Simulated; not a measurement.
Consider the cleavage of the Al–Si bond: `CC[SiH2][AlH2]` + `C/N=C/[SeH]` → `C/N=C\[Se][AlH2]` + `CC[SiH3]`.

Gas-phase electronic energies from the program, PBE0-D4/def2-TZVP geometries. CBS: MP2 limit from def2 TZ/QZ plus the TZ coupled-cluster correction, frozen cores. Double bonds are as drawn, so ΔE can hold a change between cis and trans. Functionals use def2-TZVPP. B3LYP here is the variant with VWN-RPA as its local correlation; programs differ in this. For Se outer-core shells are correlated without core-valence functions, which leaves a few kJ/mol of doubt a bond. Scalar relativity is left out up to krypton. Each species was taken in one conformer, which may not be the lowest.

`CC[SiH2][AlH2]`:

Z-matrix (Å, degrees):
```
C
C 1 1.525
H 1 1.094 2 111.4
H 1 1.093 2 111.7 3 120.0
H 1 1.094 2 111.4 3 -119.9
Si 2 1.889 1 113.0 3 61.1
H 2 1.095 1 110.3 3 -60.4
H 2 1.095 1 110.4 3 -177.5
Al 6 2.459 2 113.7 1 -58.7
H 6 1.497 2 108.7 1 62.9
H 6 1.496 2 109.8 1 178.3
H 9 1.591 6 121.0 2 176.0
H 9 1.593 6 121.2 2 -4.3
```

`C/N=C/[SeH]`:

Z-matrix (Å, degrees):
```
C
N 1 1.440
H 1 1.100 2 113.6
H 1 1.093 2 109.2 3 121.7
H 1 1.093 2 109.2 3 -121.7
C 2 1.252 1 118.2 3 0.1
Se 6 1.901 2 120.1 1 180.0
H 6 1.098 2 124.7 1 -0.0
H 7 1.468 6 94.0 2 -179.9
```

`C/N=C\[Se][AlH2]`:

Cartesian coordinates in Å:
```
C -0.184 -0.491 1.579
N 1.024 0.178 1.195
C 1.090 1.012 0.271
Se -0.351 1.700 -0.885
Al -0.647 -0.208 -2.154
H -0.123 -1.536 1.260
H -1.089 -0.039 1.157
H -0.252 -0.494 2.669
H 2.041 1.489 0.042
H -1.699 -0.109 -3.329
H 0.190 -1.502 -1.805
```

`CC[SiH3]`:

Z-matrix (Å, degrees):
```
C
C 1 1.526
H 1 1.093 2 111.4
H 1 1.093 2 111.6 3 120.1
H 1 1.093 2 111.4 3 -119.8
Si 2 1.876 1 113.4 3 59.9
H 2 1.095 1 110.5 3 -178.6
H 2 1.095 1 110.5 3 -61.7
H 6 1.489 2 110.4 1 -59.6
H 6 1.489 2 110.4 1 59.7
H 6 1.489 2 111.1 1 -180.0
```

| level | ΔE (kJ/mol) | difference from CCSD(T)/CBS |
| --- | --- | --- |
| PBE-D4 | -114.2 | 13.2 |
| r2SCAN-D4 | -125.2 | 2.2 |
| B3LYP-D4 | -123.1 | 4.3 |
| ωB97M-V | -125.8 | 1.6 |
| r2SCAN | -124.7 | 2.7 |
| PBE0 | -113.5 | 13.9 |
| B3LYP | -118.0 | 9.4 |
| HF/def2-TZVPP | -123.1 | 4.3 |
| CCSD/def2-TZVPP | -120.0 | 7.4 |
| MP2/CBS(def2) | -139.0 | -11.6 |
| CCSD(T)/CBS | -127.4 | 0 |

Largest T1 diagnostic among the species: 0.013.

The D4 term adds −5.1 kJ/mol with B3LYP and −2.5 kJ/mol with PBE0; it sums over pairs of atoms, weighted by their polarisabilities, and B3LYP, whose exchange is more repulsive, gets the larger term.

CCSD(T)/CBS has its own doubt, a few kJ/mol and more with outer-core shells, so smaller differences from it don't rank the levels.

Wall times of runs on species here (9 to 13 atoms): PBE-D4/def2-TZVPP single point (4 runs), 1.8 to 2.9 s each; B3LYP-D4/def2-TZVPP single point (4 runs), 3.2 to 5.5 s each; r2SCAN-D4/def2-TZVPP single point (4 runs), 3.7 to 5.5 s each; wB97M-V/def2-TZVPP single point (4 runs), 8 to 13 s each; PBE0-D4/def2-TZVP relaxation (4 runs), 15 to 55 s each; CCSD(T)/def2-TZVPP single point (4 runs), 73 s to 3.9 min each. They ran on 2 to 4 threads of Arm Neoverse V1 or Arm Neoverse V2 (where recorded). Some hosts were shared, so the times are rough. The program was a development build.
